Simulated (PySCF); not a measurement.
The aim was a calculation of C2H3O2 (SMILES CO[C-]=O), charge -1, singlet, geometry from GFN2-xTB (in this run its highest filled SCF level lies above zero, so its values depend strongly on the basis, on diffuse functions most of all) with PBE0/6-31G, TDA run with PySCF.

PySCF was given this input:
```python
from pyscf import gto, scf, dft, tdscf

mol = gto.M(
    atom='''
C    -1.15412904   -0.13368505   -0.00475851
O    -0.72670803   -1.11946687    0.60148897
O     0.00963198    0.80173294   -0.46742437
C     1.28691312    0.41218812   -0.14832584
H     1.79443639    1.15884469    0.49102832
H     1.24026991   -0.54555805    0.40753573
H     1.90519756    0.25756633   -1.05257476
''',
    basis='6-31g',
    charge=-1,
    verbose=3,
)

mf = dft.RKS(mol)
mf.xc = 'pbe0'
mf.max_cycle = 2
mf.kernel()
td = mf.TDA()
td.nstates = 5
td.kernel()
td.analyze()
```

Output, abridged:

```
SCF not converged.
SCF energy = -227.615335996427

WARN: Ground state SCF is not converged

Excitation energies (eV)
[2.79570199 3.01286557 4.17587167 4.78462448 4.83128914]

** Singlet excitation energies and oscillator strengths **
Excited State   1:      2.79570 eV    443.48 nm  f=0.0014
Excited State   2:      3.01287 eV    411.52 nm  f=0.0017
Excited State   3:      4.17587 eV    296.91 nm  f=0.0286
Excited State   4:      4.78462 eV    259.13 nm  f=0.0034
Excited State   5:      4.83129 eV    256.63 nm  f=0.0443
```

Q: Find the mistake and give the fix.

A: The response ran on an unconverged SCF. The run doesn't converge: `WARN: Ground state SCF is not converged`. Mend: converge the SCF first.
```diff
 mf.xc = 'pbe0'
-mf.max_cycle = 2
 mf.kernel()
```
The mended run converges to -228.08104 Eh.
